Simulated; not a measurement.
All-electron atom: Th34+ in [Kr] 4d10 4f9 6f1 (not the ground configuration). Method: Dirac Kohn-Sham, PBEsol, spin-unpolarised, spherical densities, finite nucleus; open shells fill j = l - 1/2 first; Fermi nuclear charge, rms radius 5.7848 fm; computed with a radial shooting solver on a logarithmic mesh with Libxc functionals.

Unscreened Slater integrals over Kohn-Sham orbitals (hartree). Large and small components are both included. Empty in this configuration: 6f7/2.

integral            value
F0(6f5/2,6f5/2)   0.78426
F2(6f5/2,6f5/2)   0.40025
F4(6f5/2,6f5/2)   0.27907
F0(6f5/2,4f7/2)    1.0751
F2(6f5/2,4f7/2)   0.24666
F4(6f5/2,4f7/2)   0.12065
G2(6f5/2,4f7/2)  0.084254
G4(6f5/2,4f7/2)  0.072396
G6(6f5/2,4f7/2)  0.059272
F0(6f5/2,4f5/2)    1.0772
F2(6f5/2,4f5/2)   0.24544
F4(6f5/2,4f5/2)   0.12013
G0(6f5/2,4f5/2)  0.054906
G2(6f5/2,4f5/2)  0.085818
G4(6f5/2,4f5/2)  0.073264
F0(6f5/2,4d5/2)    1.0635
F2(6f5/2,4d5/2)   0.24194
F4(6f5/2,4d5/2)   0.11325
G1(6f5/2,4d5/2)  0.049417
G3(6f5/2,4d5/2)  0.054817
G5(6f5/2,4d5/2)  0.048924
F0(6f5/2,6f7/2)   0.78246
F2(6f5/2,6f7/2)   0.39934
F4(6f5/2,6f7/2)   0.27842
G2(6f5/2,6f7/2)   0.39876
G4(6f5/2,6f7/2)   0.27809
G6(6f5/2,6f7/2)   0.21509
F0(4f7/2,4f7/2)    2.6922
F2(4f7/2,4f7/2)    1.4218
F4(4f7/2,4f7/2)   0.92660
F6(4f7/2,4f7/2)   0.67752
F0(4f7/2,4f5/2)    2.7083
F2(4f7/2,4f5/2)    1.4278
F4(4f7/2,4f5/2)   0.92997
G2(4f7/2,4f5/2)    1.4143
G4(4f7/2,4f5/2)   0.92155
G6(4f7/2,4f5/2)   0.67377
F0(4f7/2,4d5/2)    2.5884
F2(4f7/2,4d5/2)    1.2917
F4(4f7/2,4d5/2)   0.83888
G1(4f7/2,4d5/2)    1.3576
G3(4f7/2,4d5/2)   0.92470
G5(4f7/2,4d5/2)   0.67575
F0(4f7/2,6f7/2)    1.0710
F2(4f7/2,6f7/2)   0.24568
F4(4f7/2,6f7/2)   0.12038
F6(4f7/2,6f7/2)  0.079347
G0(4f7/2,6f7/2)  0.054254
G2(4f7/2,6f7/2)  0.085464
G4(4f7/2,6f7/2)  0.073174
G6(4f7/2,6f7/2)  0.059835
F0(4f5/2,4f5/2)    2.7247
F2(4f5/2,4f5/2)    1.4344
F4(4f5/2,4f5/2)   0.93377
F0(4f5/2,4d5/2)    2.6022
F2(4f5/2,4d5/2)    1.2920
F4(4f5/2,4d5/2)   0.83698
G1(4f5/2,4d5/2)    1.3445
G3(4f5/2,4d5/2)   0.91626
G5(4f5/2,4d5/2)   0.66967
F0(4f5/2,6f7/2)    1.0731
F2(4f5/2,6f7/2)   0.24446
F4(4f5/2,6f7/2)   0.11988
G2(4f5/2,6f7/2)  0.084959
G4(4f5/2,6f7/2)  0.072485
G6(4f5/2,6f7/2)  0.059187
F0(4d5/2,4d5/2)    2.5352
F2(4d5/2,4d5/2)    1.2930
F4(4d5/2,4d5/2)   0.87676
F0(4d5/2,6f7/2)    1.0593
F2(4d5/2,6f7/2)   0.24050
F4(4d5/2,6f7/2)   0.11252
G1(4d5/2,6f7/2)  0.048034
G3(4d5/2,6f7/2)  0.054229
G5(4d5/2,6f7/2)  0.048579
F0(6f7/2,6f7/2)   0.78069
F2(6f7/2,6f7/2)   0.39848
F4(6f7/2,6f7/2)   0.27783
F6(6f7/2,6f7/2)   0.21488

Run time: the run behind this took 0.1 s of wall time on one thread (processor not recorded).
